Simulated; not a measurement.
Isolated molecules relaxed with PBE0-D4/def2-TZVP; ΔE leaves out vibrations. CCSD(T)/CBS is the MP2 limit (def2-TZVPP, def2-QZVPP) plus CCSD(T) − MP2 in def2-TZVPP, frozen cores. DFT in def2-TZVPP. Elements past krypton have def2 core potentials. For Sn outer-core shells are correlated without core-valence functions, which leaves a few kJ/mol of doubt a bond. Each species was taken in one conformer, which may not be the lowest.

Consider the formal exchange of groups at the Si–N bond: `F[SiH2]NC[SiH3]` + `[OH][SnH2][Cl]` → `[OH][SnH]([Cl])[SiH2]F` + `NC[SiH3]`.

```
             level  ΔE (eV)
           PBE0-D4     0.46
    MP2/def2-TZVPP     0.60
SCS-MP2/def2-TZVPP     0.60
      HF/CBS(def2)     0.62
```

Q: What does CCSD(T)/CBS give? (Estimate.)

A: The calculation gave: +0.53 eV. The listed levels differ from it by -0.07, 0.07, 0.07, 0.09 eV.

Largest T1 diagnostic among the species: 0.013.

The D4 term adds +0.05 eV with B3LYP and +0.02 eV with PBE0; it sums over pairs of atoms, weighted by their polarisabilities, and B3LYP, whose exchange is more repulsive, gets the larger term. From PBE to PBE0 (25 % exact exchange), in def2-TZVPP and without D4, ΔE moves by +0.07 eV.

B3LYP here is the variant with VWN-RPA as its local correlation; programs differ in this.

CCSD(T)/CBS has its own doubt, a few kJ/mol and more with outer-core shells, so smaller differences from it don't rank the levels.

Wall-clock times of runs on species here (6 to 13 atoms): PBE0-D4/def2-TZVPP single point (4 runs), 1.9 to 3.3 s each on 2 to 4 threads; PBE0-D4/def2-TZVP vibrational analysis (2 runs), 67 to 81 s each on 2 threads. They ran on Arm Neoverse V2 or Intel Xeon 6975P-C (where recorded). Some hosts were shared, so the times are rough. The program was a development build.
